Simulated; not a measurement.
Consider the ligand exchange at a Ti–F bond: `C[O][Ti]([OH])([F])[F]` + silanol → `C[O][Ti]([OH])([F])[O][SiH3]` + H–F.

Computed with an electronic-structure code on PBE0-D4/def2-TZVP structures; ΔE is electronic, products minus reactants. CCSD(T)/CBS is the MP2 limit (def2-TZVPP, def2-QZVPP) plus CCSD(T) − MP2 in def2-TZVPP, frozen cores. This one scheme is used for every species. DFT in def2-TZVPP. B3LYP here is the variant with VWN-RPA as its local correlation; programs differ in this. For Ti outer-core shells are correlated without core-valence functions, which leaves a few kJ/mol of doubt a bond. Scalar relativity is left out up to krypton. One conformer a species, not always the lowest.

`C[O][Ti]([OH])([F])[F]`:

Z-matrix (Å, degrees):
```
C
O 1 1.393
H 1 1.094 2 109.8
H 1 1.093 2 110.0 3 119.9
H 1 1.093 2 110.0 3 -119.9
Ti 2 1.744 1 170.6 3 -179.0
F 6 1.766 2 109.2 1 -59.1
O 6 1.784 2 110.2 1 -179.5
F 6 1.766 2 109.2 1 60.2
H 8 0.957 6 135.4 2 -0.0
```

`O[SiH3]`:

Cartesian coordinates in Å:
```
O -1.272 -0.150 -0.051
Si 0.341 0.186 -0.073
H -1.557 -0.948 0.395
H 0.889 0.344 1.302
H 0.481 1.456 -0.820
H 1.117 -0.888 -0.753
```

`C[O][Ti]([OH])([F])[O][SiH3]`:

Z-matrix (Å, degrees):
```
Ti
Si 1 3.411
O 1 1.755 2 110.9
F 1 1.772 2 112.5 3 -122.9
O 1 1.793 2 104.2 3 118.3
O 1 1.792 3 109.0 2 5.4
H 2 1.485 1 113.4 3 121.7
H 2 1.486 1 104.2 3 -119.4
H 2 1.487 1 111.3 3 -2.0
C 3 1.392 1 159.2 2 -20.1
H 5 0.957 1 133.1 2 -120.9
H 10 1.094 3 109.9 1 -105.2
H 10 1.094 3 109.8 1 135.3
H 10 1.094 3 110.6 1 15.2
```

H–F:

Z-matrix (Å, degrees):
```
F
H 1 0.920
```

```tsv
level	ΔE (kcal/mol)	difference from CCSD(T)/CBS
PBE-D4	6.8	3.9
r2SCAN-D4	7.1	4.2
PBE0-D4	5.6	2.7
B3LYP-D4	5.2	2.3
ωB97X-V	7.0	4.1
ωB97M-V	6.5	3.6
B2PLYP	6.0	3.1
PBE	8.3	5.4
r2SCAN	7.6	4.7
PBE0	7.0	4.1
B3LYP	7.6	4.7
HF/def2-TZVPP	5.8	2.9
MP2/def2-TZVPP	3.2	0.3
SCS-MP2/def2-TZVPP	4.0	1.1
CCSD/def2-TZVPP	3.9	1.0
CCSD(T)/def2-TZVPP	3.6	0.7
HF/def2-QZVPP	5.7	2.8
MP2/def2-QZVPP	2.8	-0.1
SCS-MP2/def2-QZVPP	3.6	0.7
HF/CBS(def2)	5.7	2.8
MP2/CBS(def2)	2.5	-0.4
CCSD/CBS(def2)	3.3	0.4
CCSD(T)/CBS	2.9	0
```

Largest T1 diagnostic among the species: 0.023, so the coupled-cluster value is less sure than usual.

The D4 term adds −2.4 kcal/mol with B3LYP and −1.4 kcal/mol with PBE0; it sums over pairs of atoms, weighted by their polarisabilities, and B3LYP, whose exchange is more repulsive, gets the larger term. In def2-TZVPP, CCSD(T) changes the Hartree–Fock value by −2.2 kcal/mol (the triples alone add −0.4 kcal/mol) and MP2 changes it by −2.6 kcal/mol. From PBE to PBE0 (25 % exact exchange), in def2-TZVPP and without D4, ΔE moves by −1.3 kcal/mol.

CCSD(T)/CBS has its own doubt, a few kJ/mol and more with outer-core shells, so smaller differences from it don't rank the levels.

Wall-clock times of runs on species here (2 to 14 atoms): CCSD(T)/def2-QZVPP single point, 0.75 s on 2 threads; PBE-D4/def2-TZVPP single point (4 runs), 0.2 to 3.3 s each on 2 to 3 threads, plus one NVIDIA H100 GPU for 2 of the runs; r2SCAN-D4/def2-TZVPP single point (4 runs), 0.5 to 5.5 s each on 2 to 3 threads, plus one NVIDIA H100 GPU for 2 of the runs; wB97M-V/def2-TZVPP single point (4 runs), 0.55 to 6.5 s each on 2 to 3 threads, plus one NVIDIA H100 GPU for 2 of the runs; CCSD(T)/def2-TZVPP single point (4 runs), 0.25 to 19 s each on 2 to 3 threads, plus one NVIDIA H100 GPU for 2 of the runs; PBE0-D4/def2-TZVP relaxation (4 runs), 0.76 to 54 s each on 2 to 3 threads, plus one NVIDIA H100 GPU for 2 of the runs. The processor was AMD EPYC 7R13 (where recorded). Some hosts and some GPUs were shared, and the program was a development build.
